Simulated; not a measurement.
A geometry optimisation was started from the structure below. [F5OSi2]+ (intended: bonds 5 F–Si, 2 O–Si), bond O4-Si5 stretched by 0.5 A.

```xyz
8

F      2.7782    -1.3947    -0.0198
Si     1.9620    -0.1111    -0.2841
F      2.8064     1.0740    -0.7900
O      0.4454    -0.0550    -0.0701
Si    -1.7256     0.1018     0.2492
F     -1.8457     1.1313     1.4064
F     -2.1566    -1.3399     0.6301
F     -2.2642     0.5936    -1.1216
```
Charge +1, spin multiplicity 1.

Problem. Where does a relaxation with PBE0/def2-TZVP, restricted take it?

Solution. After 7 energy evaluations the energy has fallen by 136.7 kJ/mol and the intended bonds are there. Against the start: Newly counted as bonds: O4–Si5 (2.20 → 1.68 Å). The end point (C1): very flat minimum (lowest mode 7i cm⁻¹; its symmetry is not resolved).

Final geometry:
```xyz
8

F      2.5214    -1.3781     0.0204
Si     1.7241    -0.1060    -0.2505
F      2.5280     1.0886    -0.7544
O      0.2150    -0.0346    -0.0312
Si    -1.4460     0.0851     0.2101
F     -1.6114     1.1065     1.3588
F     -1.9151    -1.3384     0.5869
F     -2.0162     0.5769    -1.1401
```

Bonds are judged by distance (1.2 times the sum of covalent radii, 1.32 for bridging hydrogen, 1.5 where pieces are held stiffly; atoms across a flat four-ring of two O, N, S or halogen bridges, and doubly bridged s-block atoms, are not joined).
